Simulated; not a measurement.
## A small benchmark: atomisation enthalpy at 298 K

10 molecules holding Si, Ge, B, Al, Ga, P or As; the atomisation enthalpy at 298 K in kJ/mol, computed less measured. Shapes, held fixed at every level: PBE0-D4/def2-TZVP. Thermal terms are harmonic and unscaled (PBE0-D4/def2-TZVP); the spin-orbit lowering of the free atoms is taken from their spectra. Programs: an electronic-structure code. Measured values: NIST-JANAF tables.

Levels: A = B3LYP-D4/def2-TZVPP; B = r2SCAN0-D4/def2-TZVPP; C = CCSD(T)/CBS estimate.

```json
{"molecule": "BCl3 (boron trichloride)", "from tabulated heats": "1337", "A": "-19", "B": "+7", "C": "-7"}
{"molecule": "BF3 (boron trifluoride)", "from tabulated heats": "1944", "A": "-19", "B": "-47", "C": "-7"}
{"molecule": "B(OH)F2 (difluorohydroxyborane)", "from tabulated heats": "2280", "A": "-8", "B": "-44", "C": "+6"}
{"molecule": "SiH2Cl2 (dichlorosilane (DCS))", "from tabulated heats": "1449", "A": "-27", "B": "-14", "C": "+1"}
{"molecule": "SiCl4 (silicon tetrachloride)", "from tabulated heats": "1598", "A": "-51", "B": "-11", "C": "0"}
{"molecule": "SiH3Cl (chlorosilane)", "from tabulated heats": "1367", "A": "-10", "B": "-11", "C": "+5"}
{"molecule": "SiH2F2 (SMILES F[SiH2]F)", "from tabulated heats": "1836", "A": "-41", "B": "-69", "C": "-9"}
{"molecule": "P4S3 (tetraphosphorus trisulfide)", "from tabulated heats": "2248", "A": "-53", "B": "-106", "C": "-70"}
{"molecule": "Si(CH3)Cl3 (methyltrichlorosilane)", "from tabulated heats": "2714", "A": "+6", "B": "+30", "C": "+43"}
{"molecule": "Si(CH3)F3 (methyltrifluorosilane)", "from tabulated heats": "3292", "A": "+3", "B": "-28", "C": "+48"}
```

Task: Sum up the errors.

Result: 
| level | kind | mean error | mean absolute error | worst case |
| --- | --- | --- | --- | --- |
| B3LYP-D4/def2-TZVPP | global hybrid | -21.9 | 23.7 | P4S3 |
| r2SCAN0-D4/def2-TZVPP | global hybrid | -29.3 | 36.7 | P4S3 |
| CCSD(T)/CBS estimate | coupled cluster or CI | +1.0 | 19.6 | P4S3 |

On this set CCSD(T)/CBS estimate has the smallest mean absolute error and r2SCAN0-D4/def2-TZVPP the largest. B3LYP-D4/def2-TZVPP is too low in 8 of 10; r2SCAN0-D4/def2-TZVPP is too low in 8 of 10. All levels miss P4S3 on one side, which points to its shape or to the tabulated value. The heats of SiH2Cl2, SiH3Cl come from older tables and can be uncertain by 10 kJ/mol or more. The tabulated values of BCl3, BF3, B(OH)F2, SiH2F2, P4S3, Si(CH3)Cl3, Si(CH3)F3 are in doubt (older tables, estimates, or at odds with other calculations) and kept here. Over the 3 molecules whose values aren't doubted the mean absolute errors are A 29.3; B 12.0; C 2.0. T1 is large for P4S3 (0.022), so single-reference values are less sure there. The CBS estimate extrapolates MP2 from def2-TZVPP and def2-QZVPP and adds CCSD(T) − MP2 in the triple-zeta set, cores frozen. The set is small.

Wall times with 4 to 8 atoms in the input, where recorded: B3LYP-D4/def2-TZVPP single point (10 runs), 0.4 to 6.5 s each on 2 to 4 threads, plus one NVIDIA H100 GPU for one of the runs; r2SCAN0-D4/def2-TZVPP single point (10 runs), 0.55 to 6.5 s each on 2 to 4 threads, plus one NVIDIA H100 GPU for one of the runs; PBE0-D4/def2-TZVP vibrational analysis (10 runs), 4.1 to 97 s each on 2 to 4 threads, plus one NVIDIA H100 GPU for one of the runs. They ran on 2 to 4 threads of various AMD EPYC, Arm Neoverse and Intel Xeon processors (where recorded), plus one NVIDIA H100 GPU for 3 of the runs. This isn't a like-for-like benchmark. Some hosts and some GPUs were shared, and the program was a development build.
